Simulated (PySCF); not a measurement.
Compound: Ag(CO)Me, C2H3AgO (singlet state).
SMILES: `[CH3][Ag]<-[C-]#[O+]`

A linear-response calculation (PySCF, def2-SVPD basis, gas phase, vertical, core orbitals frozen in the response) gave these numbers; the functional is withheld.

Orbital energies (eV): HOMO-3 -10.92, HOMO-2 -10.69, HOMO-1 -10.69, HOMO -7.62, LUMO -1.14, LUMO+1 -1.14, LUMO+2 1.24.

```csv
state,E (eV),f,"main configurations (H = HOMO, L = LUMO)"
S1,3.56,0.025,H→L/L+1 (98%)
S2,3.56,0.025,H→L/L+1 (98%)
S3,5.89,0.047,"H→L+2 (74%), H→L+5 (14%)"
S4,5.93,0.0000,H-2/H-1→L/L+1 (≥58%)
S5,5.99,0.0011,"H-3→L/L+1 (≥54%), H→L+4 (18%)"
S6,5.99,0.0013,"H-3→L/L+1 (≥59%), H→L+3 (19%)"
```

Triplets, Tamm–Dancoff:

```tsv
state	E (eV)	λ (nm)	main configurations (H = HOMO, L = LUMO)
T1	3.32	373.9	H→L/L+1 (≥96%)
T2	3.32	373.9	H→L/L+1 (≥96%)
T3	5.24	236.7	H→L+2 (70%), H→L+5 (21%)
```

Vertical ionisation energy by ΔSCF with the same functional: 8.45 eV. Mean static polarisability: 59.0 au.

Orbitals of the list HOMO-3 to LUMO+2 that lie within 0.01 eV of each other are written together with a slash and their weights summed (≥ marks a lower bound); for degenerate orbitals outside that list single weights are arbitrary.

Problem. Which of these was used?
A. HF
B. PBE
C. CAM-B3LYP
D. PBE0

Solution. C. CAM-B3LYP is range-separated, 19% exact exchange at short range and 65% at long range (ω = 0.33 bohr⁻¹). In this run −ε(HOMO) = 7.62 eV differs from the ΔSCF value by -0.82 eV, and S1 differs from the orbital gap of 6.49 eV by -2.93 eV. The ratio −ε(HOMO)/IP is 0.90. Usual ranges for neutral molecules in this basis: 0.85 to 0.93 with CAM-B3LYP, 0.5 to 0.7 with PBE, 0.7 to 0.83 with PBE0; with Hartree–Fock the ratio is 1 or more (Koopmans' value less the relaxation energy is the ΔSCF value).

Computed, not measured: PySCF 2.14.0, density-fitted response routines, TDDFT CAM-B3LYP/def2-SVPD, vertical, gas phase, core orbitals frozen in the response, def2 core potentials past Kr. Isolated species at its PBE0-D3(BJ)/def2-SVP geometry, gas phase. Spin–orbit coupling is left out.

Time: 27 s. Hardware: one thread of an Arm Neoverse V1, on a shared host.
